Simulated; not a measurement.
Results of a calculation; reference values are marked as such.
All-electron atom: Li III in 1s1 (the NIST ground configuration). Code: a radial shooting solver on a logarithmic mesh with Libxc functionals. Model: scalar-relativistic Kohn-Sham, MS2 meta-GGA, spin-polarised, spherical densities, finite nucleus; open shells are filled with parallel spins first; meta-GGA in the generalised Kohn-Sham scheme; Fermi nuclear charge, rms radius 2.444 fm.

Radial electron density D(r) = 4 pi r^2 rho(r):

r (bohr)  D(r) (e/bohr)
0.01954         0.03707
0.021           0.04244
0.02275         0.04928
0.02445         0.05633
0.02649         0.06530
0.02846         0.07451
0.03083         0.08620
0.03314         0.09817
0.0359           0.1133
0.03858          0.1287
0.04179          0.1482
0.04491          0.1679
0.04826          0.1901
0.05228          0.2177
0.05618          0.2455
0.06086          0.2801
0.06541          0.3147
0.07085          0.3573
0.07614          0.3997
0.08249          0.4514
0.08864          0.5022
0.09603          0.5636
0.1032           0.6232
0.1118           0.6943
0.1201           0.7623
0.1291           0.8339
0.1399           0.9169
0.1503           0.9940
0.1628            1.081
0.175             1.160
0.1895            1.247
0.2037            1.322
0.2207            1.400
0.2371            1.463
0.2569            1.524
0.2761            1.567
0.2967            1.598
0.3214            1.616
0.3454            1.615
0.3741            1.593
0.4021            1.555
0.4356            1.492
0.4681            1.417
0.5071            1.316
0.5449            1.211
0.5903            1.083
0.6344           0.9607
0.6872           0.8221
0.7385           0.6990
0.7936           0.5812
0.8597           0.4603
0.9239           0.3632
1.001            0.2702
1.076            0.2006
1.165            0.1388
1.252           0.09607
1.356           0.06110
1.458           0.03897
1.579           0.02246
1.697           0.01303
1.838          0.006702
1.976          0.003480

D(r) has 1 maximum, at r = 0.332 bohr.

The calculation behind this took 0.02 s (wall time) on one thread of Arm Neoverse V2. The host was shared with other jobs.
